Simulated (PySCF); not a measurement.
[Cu(NCH)6]2+: Cu(II) (d9), charge +2. The structure is a model geometry with rigid ligands and bond lengths from ionic radii, not a minimum; coordination octahedral, point group Oh, metal–donor distances 2.15 Å.

```
19

Cu    0.000    0.000    0.000
N     1.520   -0.878    1.241
C     2.333   -1.347    1.905
H     3.097   -1.788    2.529
N     0.000    1.755    1.241
C     0.000    2.694    1.905
H     0.000    3.576    2.529
N    -1.520   -0.878    1.241
C    -2.333   -1.347    1.905
H    -3.097   -1.788    2.529
N     1.520    0.878   -1.241
C     2.333    1.347   -1.905
H     3.097    1.788   -2.529
N    -1.520    0.878   -1.241
C    -2.333    1.347   -1.905
H    -3.097    1.788   -2.529
N     0.000   -1.755   -1.241
C     0.000   -2.694   -1.905
H     0.000   -3.576   -2.529
```

Method (PySCF 2.14, density fitting): CASSCF(9,5) with orbitals averaged over all microstates of the shell, strongly contracted NEVPT2 on the averaged canonical orbitals; basis x2c-TZVPall on the metal, x2c-SVPall elsewhere; spin-free X2C; gas phase; spin-orbit coupling by state interaction with the mean-field operator over all roots.

What is the ground state?

2Eg (S = 1/2, orbital degeneracy 2), orbital occupations from the lowest 2.0 2.0 2.0 1.5 1.5, by NEVPT2.

Where do the spin-allowed transitions within the shell lie?

By NEVPT2: 2T2g at 7840 cm⁻¹ (1276 nm). All are electric-dipole forbidden at this geometry.

What ligand-field parameters describe the result?

At NEVPT2 level: orbital energies 0, 0, 0, 7840, 7840 cm⁻¹; ζ = 809 cm⁻¹ (free ion 818).

What magnetic behaviour follows?

The ground state is orbitally degenerate (an E term, whose orbital moment is quenched to first order), so no simple spin Hamiltonian is given. The lowest spin-orbit level is 4-fold; the next lies at 7159.5 cm⁻¹. μeff is 2.12 μB at 300 K and 2.05 μB at 10 K; the spin-only value is 1.73 μB.

The ground state is orbitally degenerate in this regular structure, which would distort (Jahn–Teller), so its moment is that of the undistorted model. NEVPT2 lifts 2T2g from 5727 to 7840 cm⁻¹; on the d shell alone such lifts tend to overshoot.

The job took 35 s on one thread of Arm Neoverse V2 (shared host), with 246 basis functions and a peak of 0.71 GiB, launched as `OMP_NUM_THREADS=1 python lf_run.py task.json out`.
